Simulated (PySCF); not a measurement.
Compound: C₂H₅NOSi.
Structure used (PBE0-D3(BJ)/def2-SVP), in Å, numbered top down from 1:
```xyz
10
C2H5NOSi angstrom
N      3.3235   -0.3285   -0.3680
C      2.1930   -0.4593   -0.1654
C      0.7607   -0.6435    0.0919
O      0.1421    0.5856    0.2914
Si    -1.4959    0.7847    0.5781
H      0.3365   -1.1920   -0.7719
H      0.6656   -1.3086    0.9726
H     -2.2855    0.2178   -0.5582
H     -1.7088    2.2479    0.7026
H     -1.8873    0.0750    1.8347
```

Computed with MP2 and CCSD/aug-cc-pVDZ in PySCF, restricted Hartree–Fock reference, frozen core, non-relativistic, gas phase, PBE0-D3(BJ)/def2-SVP geometry.

E(HF) = -496.92318 Eh.

Task: How large is the problem?

Result: 164 basis functions and 46 electrons; 9 orbitals frozen, which leaves o = 14 correlated occupied and v = 141 virtual orbitals. That is o·v = 1974 singles and o·v(o·v + 1)/2 = 1949325 distinct closed-shell doubles amplitudes before symmetry; the costliest CCSD step grows as o²v⁴ = 7.7 × 10^10.

Task: What are the MP2 and CCSD correlation energies?

Result: MP2 -0.7330 Eh and CCSD -0.7728 Eh, which gives totals of -497.65619 and -497.69603 Eh. That is 0.751 eV for each correlated electron at CCSD (2029 kJ/mol in all, 0.155 % of the total energy); MP2 gives 94.8 % of the CCSD value.

Task: What is the T1 diagnostic?

Result: 0.0132, below the customary warning level of 0.02. It is the norm of the spatial-orbital singles amplitudes over the root of the number of correlated electrons, so the norm is 0.070.

Task: How does correlation change the dipole moment?

Result: HF gives 4.71 D and CCSD (unrelaxed density) 4.20 D, a change of -0.51 D.

Connected triples and the basis-set limit are missing.

One conformer stands for the species.

Cost: the PySCF run behind this (10 atoms in its input) took 5.8 min (wall time) on one thread of Arm Neoverse V1, with a peak memory of 3 GiB. The host was shared, so the time is rough.
